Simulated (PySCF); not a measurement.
Compound: (Me2Al-mu-OEt)2, C₈H₂₂Al₂O₂.
Geometry (PBE0-D3(BJ)/def2-SVP, Å), atoms numbered from 1 in this order:
```xyz
34
C8H22Al2O2 angstrom
Al    -0.6345    1.2756   -0.2924
C     -0.5298    2.0086   -2.1078
C     -1.5832    2.2113    1.1458
O      0.9981    0.5909    0.3054
C      2.1890    1.2582    0.6730
C      3.1382    1.3909   -0.4975
Al     0.6083   -1.2355    0.2844
C      0.5172   -1.9449    2.1106
C      1.5390   -2.1999   -1.1467
O     -1.0234   -0.5528   -0.3211
C     -2.2125   -1.2200   -0.6925
C     -3.0827   -1.5213    0.5079
H     -0.0579    3.0065   -2.1221
H      0.0530    1.3587   -2.7812
H     -1.5285    2.1364   -2.5604
H     -1.1802    3.2224    1.3280
H     -1.5302    1.6608    2.0999
H     -2.6520    2.3467    0.9041
H      1.9257    2.2519    1.0750
H      2.6633    0.7025    1.5005
H      2.6698    1.9573   -1.3166
H      3.4199    0.4011   -0.8875
H      4.0569    1.9161   -0.1946
H      0.1461   -2.9839    2.1380
H     -0.1441   -1.3414    2.7547
H      1.5105   -1.9596    2.5918
H      1.0740   -3.1794   -1.3537
H      1.5414   -1.6333   -2.0928
H      2.5911   -2.4099   -0.8867
H     -1.9449   -2.1492   -1.2251
H     -2.7565   -0.5907   -1.4182
H     -4.0008   -2.0435    0.1980
H     -2.5489   -2.1592    1.2284
H     -3.3691   -0.5927    1.0244
```

The closed-shell ground state was solved at several levels (PySCF, density fitting, gas phase, non-relativistic).

```json
{"level": "B3LYP/pcSseg-1 (pcSseg-2 on Al)", "basis functions": "366", "HOMO (eV)": "-6.76", "LUMO (eV)": "0.26", "gap (eV)": "7.02", "dipole (D)": "0.02"}
{"level": "PBE0/pcSseg-1 (pcSseg-2 on Al)", "basis functions": "366", "HOMO (eV)": "-6.98", "LUMO (eV)": "0.54", "gap (eV)": "7.52", "dipole (D)": "0.02"}
{"level": "PBE/pcSseg-1 (pcSseg-2 on Al)", "basis functions": "366", "HOMO (eV)": "-5.68", "LUMO (eV)": "-0.23", "gap (eV)": "5.45", "dipole (D)": "0.02"}
```

(1) What might B3LYP/def2-SVPD (430 basis functions) give for the same quantities?

(2) Over all these levels, which gives the widest orbital gap and which the narrowest?

(3) In the pcSseg-1 (pcSseg-2 on Al) basis, how does the gap go with the fixed share of exact exchange?

(4) How far do the dipole and the HOMO energy spread over the levels?

Answers

(1) HOMO -6.78 eV, LUMO -0.32 eV, gap 6.46 eV, dipole 0.02 D.

(2) PBE0/pcSseg-1 (pcSseg-2 on Al) (global hybrid, 25 % exact exchange) has the widest, 7.52 eV, and PBE/pcSseg-1 (pcSseg-2 on Al) (GGA) the narrowest, 5.45 eV. The two share the basis. From the narrowest to the widest the HOMO moves by -1.30 eV and the LUMO by +0.77 eV.

(3) PBE (0 %) 5.45 eV; B3LYP (20 %) 7.02 eV; PBE0 (25 %) 7.52 eV. Each rise in the share widens the gap here.

(4) The dipole runs from 0.02 to 0.02 D (mean 0.02 D) and the HOMO from -6.98 to -5.68 eV.

One conformer stands for the species.

Wall-clock times with 34 atoms in the input: B3LYP/pcSseg-1 Al:pcSseg-2 NMR shielding, 61 s; PBE/pcSseg-1 Al:pcSseg-2 NMR shielding, 70 s; PBE0/pcSseg-1 Al:pcSseg-2 NMR shielding, 74 s; TDDFT B3LYP/def2-SVPD, 2.2 min. They ran on 2 threads of Intel Xeon 6975P-C. The times give a sense of scale, and aren't a controlled comparison. The hosts were shared with other jobs, which can slow a run.
